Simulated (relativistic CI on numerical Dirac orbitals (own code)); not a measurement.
## What each ingredient does to the levels of Fr40+

Base calculation: Dirac-Coulomb-Breit CI, KLI orbitals optimised for each configuration, a model potential for QED, unscaled Slater integrals.

Configuration list (outside the closed core [Ar] 3d10): 4s²4p⁶4d¹⁰4f, 4s²4p⁶4d⁹4f², 4s²4p⁶4d¹⁰5s, 4s²4p⁵4d¹⁰4f², 4s²4p⁶4d¹⁰5p, 4s4p⁶4d¹⁰4f², 4s²4p⁴4d¹⁰4f³, 4s²4p⁶4d¹⁰5d, 4s²4p⁶4d⁹4f5s, 4s²4p⁶4d⁸4f²5s, 4s²4p⁶4d¹⁰5f, 4s²4p⁶4d⁹5s², 4s²4p⁶4d⁹4f5p, 4p⁶4d¹⁰4f³, 4s²4p⁶4d⁹5s5p, 4s²4p⁶4d¹⁰5g. Levels of other configurations are missing.

Variants: (1) P86 correlation estimate; (2) only the first 3 configurations; (3) one mean potential for all configurations. Shifts of the energy above 4s²4p⁶4d¹⁰4f ²F°5/2, in cm⁻¹, for the lowest level and the first level of each name with at least 55 % of one term (blank where a level changes its place among those of its configuration and J or its character, or is not in the variant):

```json
{"Level": "4s²4p⁶4d¹⁰4f ²F°5/2", "Base": "0", "Δ(1)": "0", "Δ(2)": "0", "Δ(3)": "0"}
{"Level": "4s²4p⁶4d¹⁰4f ²F°7/2", "Base": "87383", "Δ(1)": "0", "Δ(2)": "-8", "Δ(3)": "-141"}
{"Level": "4s²4p⁶4d⁹4f² ⁴F3/2", "Base": "2080529", "Δ(1)": "+1143", "Δ(2)": "-5877", "Δ(3)": "-349"}
{"Level": "4s²4p⁶4d⁹4f² ⁴P1/2", "Base": "2185657", "Δ(1)": "+1143", "Δ(2)": "-5216", "Δ(3)": "-147"}
{"Level": "4s²4p⁶4d⁹4f² ⁴K15/2", "Base": "2193435", "Δ(1)": "+1143", "Δ(2)": "-6432", "Δ(3)": "-494"}
{"Level": "4s²4p⁶4d⁹4f² ⁴K17/2", "Base": "2227342", "Δ(1)": "+1143", "Δ(2)": "-6428", "Δ(3)": "-459"}
{"Level": "4s²4p⁶4d⁹4f² ²D3/2", "Base": "2243426", "Δ(1)": "+1143", "Δ(2)": "-5619", "Δ(3)": "-315"}
{"Level": "4s²4p⁶4d⁹4f² ²L17/2", "Base": "2290282", "Δ(1)": "+1143", "Δ(2)": "-6426", "Δ(3)": "-518"}
{"Level": "4s²4p⁶4d⁹4f² ⁴I15/2", "Base": "2292715", "Δ(1)": "+1143", "Δ(2)": "-6422", "Δ(3)": "-463"}
{"Level": "4s²4p⁶4d⁹4f² ²K15/2", "Base": "2359958", "Δ(1)": "+1143", "Δ(2)": "-6417", "Δ(3)": "-257"}
```

At this charge energies of transitions that change n are usually good to better than 1 %, and those within a shell (Δn = 0) to a few per cent.

Ionisation energy from the two ground configurations alone: base 1787.09 eV; P86 correlation estimate 1789.21 eV. The NIST ASD value (theoretical) is 1810 eV.

LS names give the leading component of a level, which can be under half, so a name can repeat, a term be missing and a line seem to break the LS rules.

Time and hardware: 4 timed runs behind this took 0.2 to 1.9 s of wall time each, on one thread (processor not recorded).
